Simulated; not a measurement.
`C[SiH2][O][ZnH]` + `CC` → `C[CH2][ZnH]` + `C[SiH2]O`  (formal exchange of groups at a Zn–O bond)

Gas-phase electronic energies from the program, PBE0-D4/def2-TZVP geometries. CCSD(T)/CBS is the MP2 limit (def2-TZVPP, def2-QZVPP) plus CCSD(T) − MP2 in def2-TZVPP, frozen cores. This one scheme is used for every species. DFT in def2-TZVPP. Scalar relativity is left out up to krypton. One conformer a species, not always the lowest.

CCSD(T)/CBS gives +112.2 kJ/mol.

**Question.** Another level gave +109.0 kJ/mol. Which?
A. PBE-D4/def2-TZVPP
B. PBE0/def2-TZVPP
C. LC-ωPBE/def2-TZVPP
D. HF/def2-TZVPP

**Answer.** C. LC-ωPBE 109.0, PBE-D4 98.8, PBE0 103.2, HF/def2-TZVPP 131.3 kJ/mol.

Largest T1 diagnostic among the species: 0.015.

From PBE to PBE0 (25 % exact exchange), in def2-TZVPP and without D4, ΔE moves by +4.5 kJ/mol. Leaving LDA and LC-ωPBE aside and taking each functional with its dispersion term where it has one, the values, not all of them listed here, spread over 20.8 kJ/mol, from revPBE-D4 to BHLYP-D4. In def2-TZVPP, CCSD(T) changes the Hartree–Fock value by −19.2 kJ/mol (the triples alone add −2.6 kJ/mol) and MP2 by −20.0 kJ/mol.

Wall times of runs on species here: CCSD(T)/def2-QZVPP single point (2 runs), 12 s to 4.8 min each. They ran on 2 threads (processor not recorded), plus one NVIDIA H100 GPU for one of the runs. Some shared GPUs; development build.
